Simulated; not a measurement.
The numbers below are computed, except where a source is named.
Species: neutral einsteinium. Configuration: [Rn] 5f11 7s2 (the NIST ground configuration).

Level of theory: scalar-relativistic Kohn-Sham, HCTH/407, spin-polarised, spherical densities, finite nucleus; open shells are filled with parallel spins first (spin-orbit coupling, left out, can overturn this in heavy ions); Fermi nuclear charge, rms radius 5.85 fm (estimated from 0.836 A^(1/3) + 0.57 fm) (a radial shooting solver on a logarithmic mesh with Libxc functionals).

Energy parts (hartree):
total: -33811.2539
kinetic: 41075.7097
electron-nucleus: -86801.8491
Hartree: 12472.3081
exchange-correlation: -557.4225

Orbitals (lengths in bohr, moments of r in powers of bohr; <r^-3> diverges for s and p1/2; r(max) is where P^2 peaks):
orbital,occ.,eigenvalue (hartree),<1/r>,<r^2>,r(max),<r^-3>
1s up,1,-5106.312,140.8,0.0002115,0.007068,-
1s down,1,-5106.312,140.8,0.0002115,0.007068,-
2s up,1,-983.3440,33.25,0.003126,0.04298,-
2s down,1,-983.3430,33.25,0.003126,0.04298,-
2p up,3,-794.5658,26.56,0.002916,0.03757,65320
2p down,3,-794.5649,26.56,0.002916,0.03757,65320
3s up,1,-254.1299,12.16,0.02005,0.1223,-
3s down,1,-254.1137,12.16,0.02005,0.1223,-
3p up,3,-202.5815,10.31,0.02218,0.1269,16320
3p down,3,-202.5642,10.31,0.02217,0.1269,16320
3d up,5,-162.7595,9.479,0.01858,0.1041,1688
3d down,5,-162.7456,9.480,0.01858,0.1041,1688
4s up,1,-67.44862,5.336,0.09101,0.2712,-
4s down,1,-67.43771,5.335,0.09101,0.2712,-
4p up,3,-50.64340,4.597,0.1084,0.2935,4468
4p down,3,-50.63392,4.597,0.1084,0.2935,4467
4d up,5,-35.46958,4.149,0.1172,0.2958,427.5
4d down,5,-35.45894,4.149,0.1172,0.2958,427.5
4f up,7,-20.01364,3.812,0.1113,0.2531,98.46
4f down,7,-19.99753,3.812,0.1112,0.2531,98.46
5s up,1,-15.44889,2.464,0.3730,0.5528,-
5s down,1,-15.39860,2.468,0.3722,0.5525,-
5p up,3,-10.07535,2.097,0.4808,0.6184,1144
5p down,3,-10.01138,2.101,0.4796,0.6179,1149
5d up,5,-4.90755,1.760,0.6503,0.6900,91.58
5d down,5,-4.83242,1.763,0.6489,0.6889,92.04
5f up,7,-0.22491,1.188,1.603,0.8438,10.73
5f down,4,-0.15272,1.172,1.721,0.8430,10.50
6s up,1,-2.17942,1.044,1.809,1.160,-
6s down,1,-2.11077,1.037,1.831,1.163,-
6p up,3,-0.93687,0.7996,2.959,1.413,170.7
6p down,3,-0.89069,0.7885,3.037,1.422,164.5
7s up,1,-0.14741,0.3178,17.97,3.226,-
7s down,1,-0.14401,0.3132,18.40,3.281,-

The highest occupied level is 7s down at -3.919 eV. Spin moment in Bohr magnetons: 3. The spin density at the nucleus is 3.60 e/bohr^3 (1s 0.03, 2s -2.80, 3s -14.29, 4s 12.51, 5s -50.25, 6s 49.12, 7s 9.28). Summed over all electrons, <r^2> = 90.17 bohr^2, which gives a Langevin (diamagnetic) susceptibility term of -71.4 x 10^-6 cm^3/mol. The electron density at the nucleus is 1.255e+07 e/bohr^3 (large components only).

The run behind this needed 0.28 s of wall time on one thread (processor not recorded).
